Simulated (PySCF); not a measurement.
Al, charge +1, singlet.

Input for PySCF:
```python
from pyscf import gto, scf, dft

mol = gto.M(
    atom='''
Al    0.000000    0.000000    0.000000
''',
    basis='cc-pvdz',
    charge=1,
    spin=0,
    verbose=4,
)

mf = dft.RKS(mol)
mf.xc = 'pbe0'
mf = mf.density_fit(auxbasis='def2-universal-jkfit')
mf.kernel()
```

Estimate the number of basis functions that PySCF with DF-PBE0/cc-pVDZ returns for this input.

18

Give the HOMO energy at the level DF-PBE0/cc-pVDZ.

-15.76 eV

What HOMO-LUMO gap does DF-PBE0/cc-pVDZ give?

7.53 eV

What is the computed total energy (DF-PBE0/cc-pVDZ)?

-242.0223 Eh
